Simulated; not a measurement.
One molecule, several partners

SiH₃F (SMILES [SiH3]F) beside different partners, each pair relaxed from a docking trial to one local arrangement, named by its closest contact against the van der Waals radii; a more strongly bound one may exist. Pairs that react, share a proton or have a doubtful reference are left out. Counterpoise interaction energies from the frozen fragments; negative means bound. Gas-phase electronic energies, without zero-point energy, by CCSD(T) at an estimated basis limit (MP2 extrapolated from triple and quadruple zeta, plus CCSD(T) − MP2 in triple zeta); the program, def2-TZVPPD and QZVPPD, frozen cores, on PBE0-D4/def2-TZVP structures. Extrapolation: Hartree–Fock as exp(−7.88 √X), correlation as X^−2.97.

| partner | closest contact, atom of SiH₃F first (Å) | interaction energy (kJ/mol) |
| --- | --- | --- |
| HCN | F···H 2.09 | ? |
| NH₃ | Si···N 2.81 | -18.4 |
| SiH₄ | F···Si 3.27 | -5.7 |
| H₂ | Si···H 3.77 | -0.7 |
| CH₃F (SMILES CF) | Si···F 3.09 | -11.0 |
| CH₂O (SMILES C=O) | Si···O 3.02 | -15.5 |

Task: What is the interaction energy with HCN? (To be estimated.)

Result: Computed: -13.3 kJ/mol. It counts from the two fragments frozen as in the pair.

Task: Which of these pairs would not bind at these structures without electron correlation? (Judge from chemistry; the calculation decides.)

Result: The calculation gives: SiH₄, H₂: the Hartree–Fock interaction is repulsive at this distance, so correlation does the binding there; at its own, longer distance Hartree–Fock may still bind a polar pair.

T1 diagnostic: at most 0.016.

For scale, one of the runs: CCSD(T)/def2-TZVPPD, 267 basis functions, launched by `dft run in.yaml --threads 4 --pin off --events-out ev --progress --plain --max-ram 9574MiB`. Time: 40 s of wall clock on 4 CPU threads of an AMD EPYC 9R45; the host was shared. Peak host memory: 6.8 GiB.
